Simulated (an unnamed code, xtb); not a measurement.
One start relaxed at several levels (xtb for GFN2-xTB, else the unnamed code in def2-TZVP; correlated levels with the program's default frozen cores; the unnamed code runs restricted): BH(SiH3)2, start shape: T-shaped, trans H/Si.

```xyz
10

B      0.3034    -0.1519     1.2000
H      0.6633     0.6110     2.0030
Si    -0.3068    -1.4455    -0.1616
H     -0.5331    -0.7427    -1.4443
H      0.7246    -2.4904    -0.3476
H     -1.5700    -2.0741     0.2853
Si     0.1992     1.3009    -0.1335
H      0.6043     2.5782     0.4948
H      1.1049     0.9992    -1.2645
H     -1.1897     1.4156    -0.6316
```
Charge 0, spin multiplicity 1.

MP2 started from a stationary point reached with PBE0-D3(BJ)/def2-TZVP. The start has about Cs symmetry, which a relaxation tends to keep; saddle points are then followed down their imaginary modes, and whether a run stops on one can hang on numerical noise. Bonds are judged by distance (1.2 times the sum of covalent radii, 1.32 for bridging hydrogen, 1.5 where pieces are held stiffly; atoms across a flat four-ring of two O, N, S or halogen bridges, and doubly bridged s-block atoms, are not joined).

| level | first stationary point | lowering from it (kcal/mol) | final structure | point group | B–Si bonds (Å) | B–H bonds (Å) | Si–H bonds (Å) | lowest mode (cm⁻¹) | rough cost (core-s, shared machine) |
|---|---|---|---|---|---|---|---|---|---|
| GFN2-xTB | probably a shallow saddle point (40i cm⁻¹; another run reaches a lower structure with the same bonds) | 0.1 | same bonds, trigonal planar | C1 | 1.963 | 1.177 | 1.472 to 1.474 | 22 | - |
| PBE0-D3(BJ) | first-order saddle, 72i cm⁻¹ | 0.2 | same bonds, trigonal planar | C2 | 2.004 | 1.197 | 1.488 to 1.496 | 70 | 400 |
| MP2 | first-order saddle, 64i cm⁻¹ | 0.1 | same bonds, trigonal planar | C2 | (withheld) | (withheld) | (withheld) | 63 | 1000 (from a pre-relaxed start) |

Problem. Estimate the withheld MP2 entries.

Solution. 
- MP2, B–Si bonds (Å): 2.017
- MP2, B–H bonds (Å): 1.194
- MP2, Si–H bonds (Å): 1.480 to 1.487
